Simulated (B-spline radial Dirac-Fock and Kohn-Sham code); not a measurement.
## 3p3/2 emission of Fm⁴⁺

System: the Fm⁴⁺ ion in the configuration 1s2 2s2 2p6 3s2 3p6 3d10 4s2 4p6 4d10 4f14 5s2 5p6 5d10 5f10 6s2 6p6.

Input file task.json (cfg lists n, l and occupation; rrms is the nuclear radius in fm):

```json
{"items": [{
  "Z": 100,
  "q": 4,
  "cfg": [[1, 0, 2], [2, 0, 2], [2, 1, 6], [3, 0, 2], [3, 1, 6], [3, 2, 10], [4, 0, 2], [4, 1, 6], [4, 2, 10], [4, 3, 14], [5, 0, 2], [5, 1, 6], [5, 2, 10], [5, 3, 10], [6, 0, 2], [6, 1, 6]],
  "A": 257,
  "rrms": 5.8852,
  "do": ["binding", "quiet", "decay"],
  "holes": ["K", "L1", "L2", "L3", "M1", "M2", "M3", "M4", "M5", "N1", "N2", "N3", "N4", "N5", "N6", "N7"]
}]}
```

Launch: `python xray_run.py task.json out`

Model: one-electron (LDA, Dirac) transition rates at Dirac-Fock energies. Program: a B-spline atomic structure program.

| line | multipole | energy (eV) | rate (s⁻¹) | share (%) |
| --- | --- | --- | --- | --- |
| M3-M4 | E1 | 660.7 | 2.91e+11 | 0.0825 |
| M3-M5 | E1 | 921.0 | 7.65e+12 | 2.17 |
| M3-N1 | E1 | 3456.6 | 5.62e+13 | 16.0 |
| M3-N2 | E2 | 3656.1 | 2.11e+11 | 0.0598 |
| M3-N3 | E2 | 4031.1 | 1.81e+11 | 0.0513 |
| M3-N4 | E1 | 4343.9 | 2.55e+13 | 7.25 |
| Mγ (M3-N5) | E1 | 4410.5 | 1.87e+14 | 53.1 |
| M3-N6 | E2 | 4824.2 | 5.55e+11 | 0.158 |
| M3-N7 | E2 | 4842.1 | 3.31e+12 | 0.939 |
| M3-O1 | E1 | 4958.8 | 1.51e+13 | 4.28 |
| M3-O4 | E1 | 5263.4 | 6.16e+12 | 1.75 |
| M3-O5 | E1 | 5277.8 | 4.64e+13 | 13.2 |
| M3-P1 | E1 | 5357.4 | 3.22e+12 | 0.913 |
| M3-O7 | E2 | 5416.5 | 2.33e+11 | 0.0660 |

The listed lines hold 100.0 % of the radiative rate. The radiative width is 0.232 eV in the length form and 0.231 eV in the velocity form; the two differ because the transition energies are not eigenvalue differences of the potential that gave the orbitals.

Values without a named source are computed, but for edge energies of neutral atoms, which are taken from tables.
